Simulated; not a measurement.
Kinetic energies: the exact non-interacting value of the Kohn-Sham orbitals and orbital-free approximations, in hartree. Species: K4+ [Ne] 3s2 3p3; Ne3+ [He] 2s2 2p3; Sn3+ [Kr] 4d10 5s1; Cr [Ar] 3d5 4s1; Ba+ [Xe] 6s1. Calculated with a radial shooting solver on a logarithmic mesh with Libxc functionals: non-relativistic Kohn-Sham, exchange-only PBE, spin-polarised, spherical densities, point nucleus. Every spin shell is full or empty, so the densities are truly spherical. Functionals are evaluated on that one density, not self-consistently.

| functional | K4+ | Ne3+ | Sn3+ | Cr | Ba+ |
|---|---|---|---|---|---|
| exact | 593.899 | 124.012 | 6020.43 | 1043.25 | 7882.56 |
| Thomas-Fermi | 552.06 | 113.30 | 5702.0 | 973.24 | 7476.3 |
| von Weizsacker | 346.23 | 93.725 | 2503.1 | 557.32 | 3157.2 |
| TF + vW | 898.29 | 207.03 | 8205.1 | 1530.6 | 10634 |
| TF + vW/9 | 590.53 | 123.72 | 5980.1 | 1035.2 | 7827.2 |
| TF + vW/5 | 621.31 | 132.05 | 6202.6 | 1084.7 | 8107.8 |
| LC94 | 594.74 | 124.16 | 6024.9 | 1043.0 | 7885.3 |
| APBEK | 595.44 | 124.26 | 6028.1 | 1044.1 | 7889.0 |
| revAPBEK | 597.41 | 124.96 | 6038.9 | 1047.0 | 7902.2 |
| Perdew 92 | 590.61 | 123.74 | 5980.7 | 1035.3 | 7827.8 |
| Thakkar | 593.17 | 124.15 | 5986.4 | 1039.2 | 7831.9 |
| Pearson | 585.28 | 120.57 | 5965.4 | 1029.0 | 7810.3 |
| LKT | 766.61 | 175.26 | 7176.8 | 1312.9 | 9328.4 |
| PG1 | 733.28 | 167.12 | 6929.2 | 1258.4 | 9015.6 |
| DePristo-Kress | 594.24 | 123.38 | 6015.2 | 1042.3 | 7871.5 |
| Ernzerhof | 594.00 | 125.36 | 5997.0 | 1040.0 | 7847.6 |

Cost: 5 timed runs behind this needed 0.08 to 0.23 s of wall time each (median 0.17 s), on one thread (processor not recorded).
